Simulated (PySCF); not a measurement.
# Correlation energy of Ta⁴²⁺ (tantalum, charge +42)

[Ar] 3d10 4s2 4p1, 2P determinant. Calculation: PySCF 2.14, in an even-tempered Gaussian basis (18 s from 4.3 bohr⁻², ratio 2.5; 14 p from 5.6 bohr⁻², ratio 2.5; 8 d from 10 bohr⁻², ratio 2.5; 4 f from 28 bohr⁻², ratio 2.7; 4 g from 42 bohr⁻², ratio 2.7); scalar relativity by spin-free X2C-1e. Frozen: [Ne]; 21 electrons correlated; the 32 highest virtual orbitals of each spin left out.

| level | correlation energy (mhartree) |
| --- | --- |
| CCSD | -1012.9 |
| (T) | -1.90 |
| CCSD(T) | -1014.8 |

Diagnostics: T1 = 0.00066, D1 = 0.0040, largest double amplitude 0.036.

Spin-orbit coupling, absent here, splits the open shell strongly.

Cost of the coupled-cluster step: of the order of 12 core-minutes, for 21 correlated electrons.

At this charge the one-electron X2C treatment keeps the bare 1/r₁₂, with no two-electron picture change or Breit term. The effect here is smaller than on the frozen 1s shell; and a scalar Hamiltonian misses the large spin-orbit splitting of the p shells, which matters for ns² → np² pairs.
